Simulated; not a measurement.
Isomers of C$_{14}$H$_{18}$Ru (singlet), relaxed with r2SCAN-D4/def2-SVP; total energies from the program at ωB97X-V/def2-TZVP.

```json
{"isomer": "A", "description": "Ru(C5H4Et)2 (C₁₄H₁₈Ru)", "energy (Eh)": "-639.32772"}
{"isomer": "B", "description": "Ru(1,2-C5H3Me2)2 (C₁₄H₁₈Ru)", "energy (Eh)": "-639.33748"}
{"isomer": "C", "description": "RuCp(C5H4tBu) (C14H18Ru)", "energy (Eh)": "-639.32901"}
```

In the def2 sets Ru takes a core potential; there is no spin–orbit coupling. Single mean-field runs in def2-TZVP are fitted with def2-universal-jkfit.

Work out the relative energies (1 Eh = 2625.5 kJ/mol) and the Boltzmann populations at 298 K from electronic energies alone (R = 8.314 J/mol/K).

ΔE: A 25.6, B 0.0, C 22.2 kJ/mol. RT = 2.48 kJ/mol. Factors exp(−ΔE/RT): A 3.29e-05, B 1, C 0.00013; sum 1.000. Populations: A 0.0 %, B 100.0 %, C 0.0 %. Zero-point energy, vibrational entropy and symmetry numbers are left out and can shift these; an error of 4 kJ/mol changes a ratio by a factor of 5.0. Over the other density-functional and correlated levels in def2 sets, the gap between B and C ranges from 23 to 39 kJ/mol.

Timing: 3 timed runs behind this (wB97X-V/def2-TZVP single point; inputs of 33 atoms) took 6 to 8 s of wall time each, on one NVIDIA H100 GPU, with 2 threads of AMD EPYC 7R13. The hosts and some GPUs were shared with other jobs. The program was a development build.
